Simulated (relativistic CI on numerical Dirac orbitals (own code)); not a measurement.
Rg: q coefficients and field-shift factors

Method of calculation: Dirac-Coulomb-Breit CI, orbitals from a KLI potential per configuration, valence Slater integrals scaled by 0.85, P86 correlation energy added to each configuration, derivatives by finite differences, QED left out (own radial code, finite nucleus).

CI space (outside the closed core [Rn] 5f14): 6d10 7s, 6d9 7s2, 6d10 7p, 6d9 7s 7p, 6d10 7d. Double excitations out of closed p, d and f shells are left out; levels of such configurations are missing from the list, as are those of other unlisted configurations, and high levels can miss mixing partners.

With x = (α/α₀)² − 1 an excitation energy changes as ω = ω₀ + qx; K = 2q/ω₀ is the relative enhancement. Terms are leading LS components, so labels can repeat. The field-shift factor is F = δν/δ⟨r²⟩ for the transition from the lowest level.

Lowest level 6d9 7s2 2D_5/2.

```csv
Level,ω₀ (cm⁻¹),q (cm⁻¹),K,F (GHz/fm²)
6d9 7s2 2D_3/2,18734.9,10560,1.13,53.8
6d10 7s 2S_1/2,20895.4,127300,12.2,-860
6d9 7s 7p 4P°_5/2,38423.5,51770,2.69,-687
6d9 7s 7p 4F°_7/2,44761.7,60870,2.72,-704
6d9 7s 7p 4F°_5/2,46870.3,64890,2.77,-725
6d9 7s 7p 4D°_3/2,47800.0,63880,2.67,-719
6d9 7s 7p 4F°_9/2,55561.4,95980,3.46,-766
6d9 7s 7p 4F°_3/2,58372.1,70570,2.42,-668
6d9 7s 7p 4D°_7/2,59575.4,97210,3.26,-766
6d9 7s 7p 4D°_5/2,60594.0,95790,3.16,-769
6d9 7s 7p 4D°_1/2,61456.7,93240,3.03,-790
6d9 7s 7p 2D°_3/2,62250.0,89110,2.86,-755
6d9 7s 7p 2P°_1/2,64826.8,133700,4.13,-1130
6d9 7s 7p 2P°_3/2,66314.4,97080,2.93,-757
6d9 7s 7p 2D°_5/2,66770.2,79260,2.37,-695
6d9 7s 7p 2F°_7/2,68419.7,89930,2.63,-696
6d9 7s 7p 2D°_5/2,71323.7,86810,2.43,-701
6d9 7s 7p 2P°_3/2,72738.8,93730,2.58,-762
6d9 7s 7p 4P°_1/2,75547.3,111300,2.95,-750
6d9 7s 7p 2P°_1/2,78370.8,131600,3.36,-959
6d9 7s 7p 4D°_3/2,78609.4,111200,2.83,-741
6d9 7s 7p 2D°_5/2,80667.1,107400,2.66,-725
6d9 7s 7p 2F°_7/2,82380.6,115600,2.81,-782
```

For a near-neutral ion this model can misplace configurations by up to about 10,000 cm⁻¹ (more where the count of f electrons changes) and terms by 10 to 25 % of their spread. Rates follow the energies as ν³ (E1, M1) or ν⁵ (E2), so they and the lifetimes can be off by large factors. The fine structure of a lone outer electron comes out too small, for d and f at times inverted, and misplaced configurations move strength between like terms.
